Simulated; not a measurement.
Nudged elastic band run: C$_{3}$H$_{8}$BNO

The input (input.yaml):

```yaml
crystal:
  periodic: [false, false, false]
  atoms:
    - { symbol: C, position_ang: [0.41087, -1.29457, 1.20015] }
    - { symbol: B, position_ang: [0.588393, 0.144477, 0.506162] }
    - { symbol: C, position_ang: [0.781998, 0.151734, -1.124141] }
    - { symbol: O, position_ang: [0.514075, 1.55408, -1.629725] }
    - { symbol: C, position_ang: [-0.610629, 0.690089, -1.35222] }
    - { symbol: "N", position_ang: [-0.951243, 0.796258, 0.166459] }
    - { symbol: H, position_ang: [-0.010146, -1.218059, 2.214963] }
    - { symbol: H, position_ang: [1.389375, -1.787422, 1.303088] }
    - { symbol: H, position_ang: [-0.232763, -1.982214, 0.62888] }
    - { symbol: H, position_ang: [1.208729, 0.937623, 1.113508] }
    - { symbol: H, position_ang: [1.284474, -0.514326, -1.848608] }
    - { symbol: H, position_ang: [-1.443201, 0.531385, -2.063085] }
    - { symbol: H, position_ang: [-1.177308, 1.780472, 0.478146] }
    - { symbol: H, position_ang: [-1.765524, 0.181174, 0.435023] }
basis:
  gaussian: { orbitals: STO-3G }
hamiltonian:
  xc: b3lyp
neb:
  order_check: false
  images: 5
  f_tol: 0.03
  max_iterations: 60
  final_atoms:
    - { symbol: C, position_ang: [0.9895638, -1.79436122, 1.26056979] }
    - { symbol: B, position_ang: [0.84256854, -0.95971612, -0.06729408] }
    - { symbol: C, position_ang: [0.36872984, 0.51156849, -0.0682816] }
    - { symbol: O, position_ang: [0.67713258, 1.40193644, -1.25272608] }
    - { symbol: C, position_ang: [-0.69630209, 0.9644398, -1.12331057] }
    - { symbol: "N", position_ang: [-1.71990985, 2.00677991, -0.85911539] }
    - { symbol: H, position_ang: [0.61818169, -1.28477883, 2.16027148] }
    - { symbol: H, position_ang: [2.05945671, -2.01839068, 1.42075383] }
    - { symbol: H, position_ang: [0.4887844, -2.77225663, 1.1774546] }
    - { symbol: H, position_ang: [1.07618887, -1.47007865, -1.10019269] }
    - { symbol: H, position_ang: [0.30594891, 1.08004419, 0.88005413] }
    - { symbol: H, position_ang: [-1.06379371, 0.21957784, -1.86114363] }
    - { symbol: H, position_ang: [-2.57960963, 1.50429194, -0.4996463] }
    - { symbol: H, position_ang: [-1.37984008, 2.58164452, -0.03879348] }
  initial_path:
    images:
      - { positions_ang: [[0.41087, -1.29457, 1.20015], [0.588393, 0.144477, 0.506162], [0.781998, 0.151734, -1.124141], [0.514075, 1.55408, -1.629725], [-0.610629, 0.690089, -1.35222], [-0.951243, 0.796258, 0.166459], [-0.010146, -1.218059, 2.214963], [1.389375, -1.787422, 1.303088], [-0.232763, -1.982214, 0.62888], [1.208729, 0.937623, 1.113508], [1.284474, -0.514326, -1.848608], [-1.443201, 0.531385, -2.063085], [-1.177308, 1.780472, 0.478146], [-1.765524, 0.181174, 0.435023]] }
      - { positions_ang: [[0.47524288, -1.3526841, 1.20455879], [0.77624399, -0.03223958, 0.39089762], [0.63243606, 0.0899273, -1.14753737], [0.48190332, 1.48987881, -1.55453348], [-0.70615441, 0.70588165, -1.28482678], [-1.09531939, 0.90866898, 0.17308823], [-0.12062812, -1.14970265, 2.0289391], [1.37279236, -1.72334301, 1.53374736], [-0.04235093, -2.10705747, 0.66216423], [1.56304965, 0.62516658, 0.84766881], [1.44098888, -0.27640176, -1.57302171], [-1.48213135, 0.62341003, -2.0391467], [-1.4014606, 1.8878179, 0.35067389], [-1.90751235, 0.28137833, 0.43592799]] }
      - { positions_ang: [[0.53961576, -1.41079821, 1.20896759], [0.96409497, -0.20895616, 0.27563325], [0.48287412, 0.0281206, -1.17093374], [0.44973165, 1.42567762, -1.47934196], [-0.80167982, 0.7216743, -1.21743356], [-1.23939577, 1.02107995, 0.17971747], [-0.23111023, -1.08134629, 1.8429152], [1.35620973, -1.65926403, 1.76440673], [0.14806114, -2.23190093, 0.69544846], [1.91737029, 0.31271017, 0.58182962], [1.59750377, -0.03847752, -1.29743542], [-1.5210617, 0.71543505, -2.0152084], [-1.62561319, 1.9951638, 0.22320178], [-2.04950071, 0.38158265, 0.43683298]] }
      - { positions_ang: [[0.60398863, -1.46891231, 1.21337638], [1.15194596, -0.38567274, 0.16036887], [0.33331219, -0.0336861, -1.19433011], [0.41755997, 1.36147643, -1.40415044], [-0.89720522, 0.73746694, -1.15004034], [-1.38347216, 1.13349093, 0.1863467], [-0.34159235, -1.01298994, 1.6568913], [1.33962709, -1.59518504, 1.99506609], [0.3384732, -2.3567444, 0.72873269], [2.27169094, 0.00025375, 0.31599044], [1.75401865, 0.19944672, -1.02184914], [-1.55999205, 0.80746008, -1.9912701], [-1.84976579, 2.1025097, 0.09572967], [-2.19148906, 0.48178698, 0.43773797]] }
      - { positions_ang: [[0.73251369, -1.57739528, 1.22910752], [1.04882015, -0.57702054, 0.08448122], [0.34511807, 0.14806543, -0.8189806], [0.50408417, 1.3749631, -1.35367565], [-0.83023751, 0.81312456, -1.14113042], [-1.49561805, 1.42458725, -0.16214066], [-0.02166767, -1.10358623, 1.8246847], [1.5795703, -1.73625359, 1.80362867], [0.38857694, -2.49524847, 0.87830666], [1.87319025, -0.48985705, -0.15607061], [1.27132873, 0.49297921, -0.38788138], [-1.39459261, 0.61149933, -1.94789461], [-2.09304707, 1.90310378, -0.10272899], [-1.9209394, 1.18173949, 0.27889416]] }
      - { positions_ang: [[0.86103874, -1.68587825, 1.24483865], [0.94569435, -0.76836833, 0.00859357], [0.35692396, 0.32981696, -0.4436311], [0.59060838, 1.38844977, -1.30320087], [-0.7632698, 0.88878218, -1.1322205], [-1.60776395, 1.71568358, -0.51062803], [0.29825701, -1.19418253, 1.99247809], [1.81951351, -1.87732214, 1.61219125], [0.43868067, -2.63375255, 1.02788063], [1.47468956, -0.97996785, -0.62813165], [0.78863882, 0.7865117, 0.24608637], [-1.22919316, 0.41553859, -1.90451912], [-2.33632835, 1.70369786, -0.30118764], [-1.65038974, 1.88169201, 0.12005034]] }
      - { positions_ang: [[0.9895638, -1.79436122, 1.26056979], [0.84256854, -0.95971612, -0.06729408], [0.36872984, 0.51156849, -0.0682816], [0.67713258, 1.40193644, -1.25272608], [-0.69630209, 0.9644398, -1.12331057], [-1.71990985, 2.00677991, -0.85911539], [0.61818169, -1.28477883, 2.16027148], [2.05945671, -2.01839068, 1.42075383], [0.4887844, -2.77225663, 1.1774546], [1.07618887, -1.47007865, -1.10019269], [0.30594891, 1.08004419, 0.88005413], [-1.06379371, 0.21957784, -1.86114363], [-2.57960963, 1.50429194, -0.4996463], [-1.37984008, 2.58164452, -0.03879348]] }
```

Command:

```bash
$ dft run input.yaml --threads 1 --pin off --max-ram 2048MiB --backend cpu --events-out ev --progress --plain --runs-dir out
```

Output, in part (warnings, iteration lines):

```
NEB end point (image 0): max|allowed force component| = 1.613e-2 eV/Å (the criterion of neb.relax_end_points is 1.000e-2)
NEB end point (image 6): max|allowed force component| = 1.786e-2 eV/Å (the criterion of neb.relax_end_points is 1.000e-2)
NEB iter   1: max|band force component| = 7.237e1 eV/Å  barrier→ = 26.4411 eV  barrier← = 25.6082 eV  Δτ_max = 0.2000 Å  (172 SCF iters)
NEB iter   2: max|band force component| = 1.446e1 eV/Å  barrier→ = 11.3094 eV  barrier← = 10.4765 eV  Δτ_max = 0.2000 Å  (150 SCF iters)
NEB iter   3: max|band force component| = 8.828e0 eV/Å  barrier→ = 6.6550 eV  barrier← = 5.8222 eV  Δτ_max = 0.1997 Å  (148 SCF iters)
NEB iter   4: max|band force component| = 3.816e0 eV/Å  barrier→ = 5.8308 eV  barrier← = 4.9979 eV  Δτ_max = 0.2000 Å  (140 SCF iters)
NEB iter   5: max|band force component| = 2.065e0 eV/Å  barrier→ = 5.0377 eV  barrier← = 4.2048 eV  Δτ_max = 0.1994 Å  (144 SCF iters)
NEB iter   6: max|band force component| = 1.681e0 eV/Å  barrier→ = 4.2572 eV  barrier← = 3.4243 eV  Δτ_max = 0.1914 Å  (139 SCF iters)
NEB iter   7: max|band force component| = 2.343e0 eV/Å  barrier→ = 4.6342 eV  barrier← = 3.8013 eV  Δτ_max = 0.1007 Å  (142 SCF iters)
NEB iter   8: max|band force component| = 1.198e0 eV/Å  barrier→ = 4.7129 eV  barrier← = 3.8800 eV  Δτ_max = 0.2000 Å  (132 SCF iters)
NEB iter   9: max|band force component| = 1.811e0 eV/Å  barrier→ = 5.3926 eV  barrier← = 4.5597 eV  Δτ_max = 0.2000 Å  (142 SCF iters)
NEB iter  10: max|band force component| = 2.469e0 eV/Å  barrier→ = 6.1332 eV  barrier← = 5.3004 eV  Δτ_max = 0.1007 Å  (146 SCF iters)
NEB iter  11: max|band force component| = 2.295e0 eV/Å  barrier→ = 6.1944 eV  barrier← = 5.3615 eV  Δτ_max = 0.1002 Å  (134 SCF iters)
NEB iter  12: max|band force component| = 2.155e0 eV/Å  barrier→ = 6.1840 eV  barrier← = 5.3511 eV  Δτ_max = 0.2000 Å  (137 SCF iters)
NEB iter  13: max|band force component| = 1.901e0 eV/Å  barrier→ = 6.1817 eV  barrier← = 5.3488 eV  Δτ_max = 0.1988 Å  (141 SCF iters)
NEB iter  14: max|band force component| = 1.605e0 eV/Å  barrier→ = 6.3804 eV  barrier← = 5.5475 eV  Δτ_max = 0.2000 Å  (134 SCF iters)
NEB iter  15: max|band force component| = 1.297e0 eV/Å  barrier→ = 6.6994 eV  barrier← = 5.8665 eV  Δτ_max = 0.2000 Å  (135 SCF iters)
NEB iter  16: max|band force component| = 1.048e0 eV/Å  barrier→ = 7.0302 eV  barrier← = 6.1974 eV  Δτ_max = 0.2000 Å  (135 SCF iters)
NEB iter  17: max|band force component| = 9.977e-1 eV/Å  barrier→ = 7.3167 eV  barrier← = 6.4838 eV  Δτ_max = 0.1993 Å  (142 SCF iters)
NEB iter  18: max|band force component| = 1.249e0 eV/Å  barrier→ = 7.7073 eV  barrier← = 6.8744 eV  Δτ_max = 0.1004 Å  (140 SCF iters)
NEB iter  19: max|band force component| = 1.358e0 eV/Å  barrier→ = 7.7742 eV  barrier← = 6.9413 eV  Δτ_max = 0.1001 Å  (145 SCF iters)
NEB iter  20: max|band force component| = 1.528e0 eV/Å  barrier→ = 7.8904 eV  barrier← = 7.0576 eV  Δτ_max = 0.1002 Å  (145 SCF iters)
NEB iter  21: max|band force component| = 2.167e0 eV/Å  barrier→ = 7.9188 eV  barrier← = 7.0860 eV  Δτ_max = 0.0501 Å  (141 SCF iters)
NEB iter  22: max|band force component| = 1.555e0 eV/Å  barrier→ = 7.8714 eV  barrier← = 7.0386 eV  Δτ_max = 0.0992 Å  (144 SCF iters)
NEB iter  23: max|band force component| = 2.015e0 eV/Å  barrier→ = 7.5268 eV  barrier← = 6.6939 eV  Δτ_max = 0.1059 Å  (148 SCF iters)
NEB iter  24: max|band force component| = 3.271e0 eV/Å  barrier→ = 6.7468 eV  barrier← = 5.9139 eV  Δτ_max = 0.1038 Å  (146 SCF iters)
NEB iter  25: max|band force component| = 2.922e0 eV/Å  barrier→ = 5.9971 eV  barrier← = 5.1643 eV  Δτ_max = 0.1011 Å  (136 SCF iters)
NEB iter  26: max|band force component| = 2.207e0 eV/Å  barrier→ = 5.2992 eV  barrier← = 4.4663 eV  Δτ_max = 0.2000 Å  (138 SCF iters)
NEB iter  27: max|band force component| = 1.705e0 eV/Å  barrier→ = 4.6091 eV  barrier← = 3.7763 eV  Δτ_max = 0.2000 Å  (145 SCF iters)
NEB iter  28: max|band force component| = 1.945e0 eV/Å  barrier→ = 4.4052 eV  barrier← = 3.5724 eV  Δτ_max = 0.1012 Å  (134 SCF iters)
NEB iter  29: max|band force component| = 1.555e0 eV/Å  barrier→ = 4.3159 eV  barrier← = 3.4830 eV  Δτ_max = 0.1009 Å  (137 SCF iters)
NEB iter  30: max|band force component| = 1.414e0 eV/Å  barrier→ = 4.2824 eV  barrier← = 3.4496 eV  Δτ_max = 0.2000 Å  (139 SCF iters)
NEB iter  31: max|band force component| = 1.212e0 eV/Å  barrier→ = 4.3195 eV  barrier← = 3.4866 eV  Δτ_max = 0.2000 Å  (136 SCF iters)
NEB iter  32: max|band force component| = 1.408e0 eV/Å  barrier→ = 4.2834 eV  barrier← = 3.4505 eV  Δτ_max = 0.2000 Å  (142 SCF iters)
NEB iter  33: max|band force component| = 2.814e0 eV/Å  barrier→ = 3.6100 eV  barrier← = 2.7771 eV  Δτ_max = 0.1000 Å  (158 SCF iters)
NEB iter  34: max|band force component| = 3.169e0 eV/Å  barrier→ = 3.1931 eV  barrier← = 2.3602 eV  Δτ_max = 0.2000 Å  (147 SCF iters)
NEB iter  35: max|band force component| = 2.493e0 eV/Å  barrier→ = 2.8810 eV  barrier← = 2.0481 eV  Δτ_max = 0.1998 Å  (154 SCF iters)
NEB iter  36: max|band force component| = 1.378e0 eV/Å  barrier→ = 3.0560 eV  barrier← = 2.2231 eV  Δτ_max = 0.1992 Å  (145 SCF iters)
NEB iter  37: max|band force component| = 1.144e0 eV/Å  barrier→ = 3.3358 eV  barrier← = 2.5029 eV  Δτ_max = 0.1943 Å  (137 SCF iters)
NEB iter  38: max|band force component| = 1.299e0 eV/Å  barrier→ = 3.6753 eV  barrier← = 2.8425 eV  Δτ_max = 0.1989 Å  (138 SCF iters)
NEB iter  39: max|band force component| = 1.198e0 eV/Å  barrier→ = 3.8200 eV  barrier← = 2.9871 eV  Δτ_max = 0.1978 Å  (144 SCF iters)
NEB iter  40: max|band force component| = 8.932e-1 eV/Å  barrier→ = 3.8608 eV  barrier← = 3.0280 eV  Δτ_max = 0.2000 Å  (139 SCF iters)
NEB iter  41: max|band force component| = 1.019e0 eV/Å  barrier→ = 4.0924 eV  barrier← = 3.2595 eV  Δτ_max = 0.0999 Å  (144 SCF iters)
NEB iter  42: max|band force component| = 7.819e-1 eV/Å  barrier→ = 3.8080 eV  barrier← = 2.9751 eV  Δτ_max = 0.1003 Å  (137 SCF iters)
NEB iter  43: max|band force component| = 5.980e-1 eV/Å  barrier→ = 3.6684 eV  barrier← = 2.8355 eV  Δτ_max = 0.1990 Å  (138 SCF iters)
NEB iter  44: max|band force component| = 6.916e-1 eV/Å  barrier→ = 3.3643 eV  barrier← = 2.5314 eV  CI = image 4  Δτ_max = 0.1985 Å  (137 SCF iters)
NEB iter  45: max|band force component| = 7.181e-1 eV/Å  barrier→ = 3.1664 eV  barrier← = 2.3336 eV  CI = image 4  Δτ_max = 0.2000 Å  (137 SCF iters)
NEB iter  46: max|band force component| = 1.592e0 eV/Å  barrier→ = 3.1638 eV  barrier← = 2.3309 eV  CI = image 4  Δτ_max = 0.1003 Å  (134 SCF iters)
NEB iter  47: max|band force component| = 1.714e0 eV/Å  barrier→ = 3.2910 eV  barrier← = 2.4581 eV  CI = image 4  Δτ_max = 0.2000 Å  (139 SCF iters)
NEB iter  48: max|band force component| = 1.736e0 eV/Å  barrier→ = 3.6706 eV  barrier← = 2.8377 eV  CI = image 4  Δτ_max = 0.2000 Å  (137 SCF iters)
NEB iter  49: max|band force component| = 1.716e0 eV/Å  barrier→ = 3.8817 eV  barrier← = 3.0488 eV  CI = image 4  Δτ_max = 0.1996 Å  (145 SCF iters)
NEB iter  50: max|band force component| = 1.548e0 eV/Å  barrier→ = 3.7517 eV  barrier← = 2.9188 eV  CI = image 4  Δτ_max = 0.2000 Å  (138 SCF iters)
NEB iter  51: max|band force component| = 1.633e0 eV/Å  barrier→ = 3.8079 eV  barrier← = 2.9750 eV  CI = image 4  Δτ_max = 0.1989 Å  (139 SCF iters)
NEB iter  52: max|band force component| = 1.819e0 eV/Å  barrier→ = 3.8660 eV  barrier← = 3.0332 eV  CI = image 4  Δτ_max = 0.1998 Å  (139 SCF iters)
NEB iter  53: max|band force component| = 2.038e0 eV/Å  barrier→ = 3.9477 eV  barrier← = 3.1148 eV  CI = image 4  Δτ_max = 0.2000 Å  (139 SCF iters)
NEB iter  54: max|band force component| = 1.995e0 eV/Å  barrier→ = 4.2191 eV  barrier← = 3.3862 eV  CI = image 4  Δτ_max = 0.1991 Å  (141 SCF iters)
NEB iter  55: max|band force component| = 2.284e0 eV/Å  barrier→ = 4.2944 eV  barrier← = 3.4615 eV  CI = image 4  Δτ_max = 0.1993 Å  (138 SCF iters)
NEB iter  56: max|band force component| = 2.217e0 eV/Å  barrier→ = 4.3016 eV  barrier← = 3.4687 eV  CI = image 4  Δτ_max = 0.1993 Å  (139 SCF iters)
NEB iter  57: max|band force component| = 2.083e0 eV/Å  barrier→ = 4.2093 eV  barrier← = 3.3764 eV  CI = image 4  Δτ_max = 0.1995 Å  (142 SCF iters)
NEB iter  58: max|band force component| = 2.168e0 eV/Å  barrier→ = 3.9169 eV  barrier← = 3.0840 eV  CI = image 4  Δτ_max = 0.1996 Å  (141 SCF iters)
NEB iter  59: max|band force component| = 2.452e0 eV/Å  barrier→ = 3.3306 eV  barrier← = 2.4977 eV  CI = image 4  Δτ_max = 0.1999 Å  (145 SCF iters)
NEB iter  60: max|band force component| = 1.674e0 eV/Å  barrier→ = 3.0347 eV  barrier← = 2.2018 eV  CI = image 4  Δτ_max = 0.2000 Å  (138 SCF iters)
Error: NEB band did not converge after 60 iterations: max|band force component| = 1.67e0 eV/Å (threshold 3.0e-2); raise `neb.max_iterations` in a new run, which can start from the last band evaluated (`neb.initial_path`, with `crystal.atoms` and `neb.final_atoms` set to its first and last images), …
```

It did not converge within its limit. The band didn't meet its force threshold, so its energies are provisional: the largest band force was still 1.67 eV/Å, and over the last iterations the top moved between 3.03 and 3.92 eV. Neighbouring images lie up to 3.8 Å apart, so the band is torn or far too coarse. The orbitals stay closed-shell, which can raise the energy where a bond breaks towards radicals; this wasn't checked here. Limits of this set-up: minimal basis.

Final band (atoms are numbered from 1 in the order of the input):

```
image  path coordinate (Å)  energy (eV)  B2–N6 (Å)
    0                 0.00         0.00       1.71
    1                 3.80         1.39       2.53
    2                 7.63         1.03       3.54
    3                11.46         1.88       4.03
    4                15.29         3.03       2.79
    5                18.81         0.88       3.91
    6                22.32         0.83       4.00
```

Time of the run: 7.6 min on 1 thread of Intel(R) Xeon(R) 6975P-C (Granite Rapids) (shared host), peak memory 0.13 GiB.
